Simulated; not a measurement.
A structure relaxed at PBE-D4/def2-SVP, charge 0, singlet:

Cartesian coordinates in Å:
```
Ga -1.451 1.038 -0.458
O 0.156 0.059 0.321
C 1.437 0.339 -0.270
C -0.056 -1.295 0.757
H 1.421 1.414 -0.525
H 1.588 -0.274 -1.184
H 2.236 0.130 0.471
H 0.013 -1.997 -0.100
H 0.697 -1.554 1.530
H -1.073 -1.314 1.191
F -2.624 0.591 0.789
F -1.611 0.207 -2.012
F -0.735 2.656 -0.510
```

(1) Give its formula, name or SMILES and point group.

(2) Summarise the bond lengths by kind (pairs closer than 1.2 times the sum of covalent radii, bridged metal pairs left out).

Answers

(1) Ga(OMe2)F3 (C₂H₆F₃GaO). Point group Cs (tolerance 0.1 Å).

(2) 3 × F–Ga 1.77 Å; 2 × C–O 1.44 Å; 1 × Ga–O 2.04 Å; 6 × C–H 1.11 Å.

Run time: the PBE-D4/def2-SVP relaxation behind this (13 atoms in its input) needed 11 s of wall time on 4 threads of Arm Neoverse V2. The host was shared with other jobs. The program was a development build.
